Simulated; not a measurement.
At53+, 32 electrons, occupied as [Ar] 3d10 4s2 4p2.

All-electron calculation, scalar-relativistic Kohn-Sham, exchange-only LDA, spin-polarised, spherical densities, point nucleus; open shells are filled with parallel spins first (spin-orbit coupling, left out, can overturn this in heavy ions). Program: a radial shooting solver on a logarithmic mesh with Libxc functionals.

Energy parts (hartree):
| part | energy |
|---|---|
| total | -20689.2046 |
| kinetic | 23937.3929 |
| electron-nucleus | -48028.0601 |
| Hartree | 3680.1968 |
| exchange | -278.7342 |

Orbitals (lengths in bohr, moments of r in powers of bohr):
| orbital | occ. | eigenvalue (hartree) | <r^4> |
|---|---|---|---|
| 1s up | 1 | -3632.120 | 2.951e-07 |
| 1s down | 1 | -3632.014 | 2.951e-07 |
| 2s up | 1 | -746.2598 | 0.00004162 |
| 2s down | 1 | -746.1947 | 0.00004162 |
| 2p up | 3 | -650.9987 | 0.00003531 |
| 2p down | 3 | -650.9116 | 0.00003531 |
| 3s up | 1 | -258.2268 | 0.001383 |
| 3s down | 1 | -258.1243 | 0.001380 |
| 3p up | 3 | -230.9873 | 0.001529 |
| 3p down | 3 | -230.8732 | 0.001525 |
| 3d up | 5 | -205.5852 | 0.001126 |
| 3d down | 5 | -205.4830 | 0.001122 |
| 4s up | 1 | -125.8454 | 0.01909 |
| 4s down | 1 | -125.3678 | 0.01908 |
| 4p up | 2 | -115.5565 | 0.02232 |
| 4p down | 0 | -115.0748 | 0.02233 |

The highest occupied level is 4p up at -3144.5 eV. For comparison, the ionisation energy in NIST's Atomic Spectra Database is 3312 eV (theoretical). In exact Kohn-Sham theory the highest level is minus the ionisation energy, but local and semilocal functionals leave it too shallow, through self-interaction and a potential that decays too fast; potentials with the right tail come closer. Spin moment in Bohr magnetons: 2.

Time and hardware: the calculation behind this took 0.19 s (wall time) on one thread (processor not recorded).
